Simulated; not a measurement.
Calculated with an electronic-structure code (gas phase, PBE0-D4/def2-TZVP geometries, no zero-point term in ΔE). CBS: MP2 limit from def2 TZ/QZ plus the TZ coupled-cluster correction, frozen cores. This one scheme is used for every species. Functionals use def2-TZVPP. B3LYP here is the variant with VWN-RPA as its local correlation; programs differ in this. One conformer a species, not always the lowest.

Reaction (ligand exchange at the Si–N bond): `C=N[SiH](N)[SiH3]` + `O[SiH3]` → `N[SiH]([SiH3])O[SiH3]` + `C=N`

`C=N[SiH](N)[SiH3]`:

Z-matrix (Å, degrees):
```
Si
N 1 1.752
Si 1 2.341 2 105.7
N 1 1.712 2 113.7 3 119.5
H 1 1.496 2 109.4 3 -121.4
C 2 1.258 1 123.7 3 113.0
H 3 1.488 1 110.7 2 -47.7
H 3 1.490 1 110.2 2 72.3
H 3 1.488 1 110.6 2 -168.0
H 4 1.008 1 120.0 2 77.5
H 4 1.007 1 120.3 2 -67.3
H 6 1.097 2 120.6 1 -178.5
H 6 1.103 2 124.1 1 1.6
```

`O[SiH3]`:

```xyz
6

O    -1.094    0.545   -0.386
Si    0.221   -0.234    0.229
H    -0.959    1.130   -1.132
H     0.865   -1.112   -0.787
H    -0.282   -1.054    1.354
H     1.248    0.725    0.721
```

`N[SiH]([SiH3])O[SiH3]`:

```xyz
14

N    -1.025    0.960   -1.372
Si   -0.711   -0.478   -0.506
Si    1.330   -1.326   -1.281
O    -0.615   -0.304    1.130
Si   -0.165    0.769    2.277
H    -1.946    1.361   -1.445
H    -0.305    1.622   -1.606
H    -1.862   -1.385   -0.739
H     1.192   -1.860   -2.664
H     1.838   -2.411   -0.399
H     2.346   -0.235   -1.306
H     1.135    1.402    1.923
H    -0.023    0.045    3.564
H    -1.188    1.839    2.424
```

`C=N`:

Cartesian coordinates in Å:
```
C -0.091 0.324 -0.198
N -0.392 -0.699 0.474
H 0.930 0.619 -0.466
H -0.891 0.978 -0.550
H 0.444 -1.221 0.740
```

**Question.** Is it downhill or uphill in electronic energy at CCSD(T)/CBS, and by how much? (An estimate is asked.)

**Answer.** The program gave: Downhill: ΔE = -77.9 kJ/mol.

**Question.** What do these levels give: r2SCAN-D4, PBE0, B3LYP, HF/def2-TZVPP, SCS-MP2/def2-TZVPP, CCSD/CBS(def2)? (Estimate.)

**Answer.** The program gave: r2SCAN-D4 -75.3, PBE0 -70.8, B3LYP -75.2, HF/def2-TZVPP -85.5, SCS-MP2/def2-TZVPP -77.9, CCSD/CBS(def2) -79.8 kJ/mol.

Largest T1 diagnostic among the species: 0.013.

The D4 term adds −3.1 kJ/mol with B3LYP and −2.0 kJ/mol with PBE0; it sums over pairs of atoms, weighted by their polarisabilities, and B3LYP, whose exchange is more repulsive, gets the larger term. In def2-TZVPP, CCSD(T) changes the Hartree–Fock value by +7.0 kJ/mol (the triples alone add +1.9 kJ/mol) and MP2 changes it by +11.0 kJ/mol. From PBE to PBE0 (25 % exact exchange), in def2-TZVPP and without D4, ΔE moves by −3.9 kJ/mol.

Wall times of runs on species here (5 to 14 atoms): PBE0-D4/def2-TZVPP single point (4 runs), 0.8 to 4.2 s each on 2 to 4 threads, plus one NVIDIA H100 GPU for one of the runs; r2SCAN-D4/def2-TZVPP single point (4 runs), 2 to 6 s each on 2 to 4 threads, plus one NVIDIA H100 GPU for one of the runs; CCSD(T)/def2-TZVPP single point (4 runs), 2.5 s to 4.3 min each on 2 to 4 threads, plus one NVIDIA H100 GPU for one of the runs; PBE0-D4/def2-TZVP vibrational analysis (2 runs), 11 to 22 s each on 2 threads; PBE0-D4/def2-TZVP relaxation (4 runs), 6 to 60 s each on 2 to 4 threads, plus one NVIDIA H100 GPU for one of the runs. They ran on AMD EPYC 7R13 or Arm Neoverse V1 (where recorded). Some hosts and some GPUs were shared, and the program was a development build.
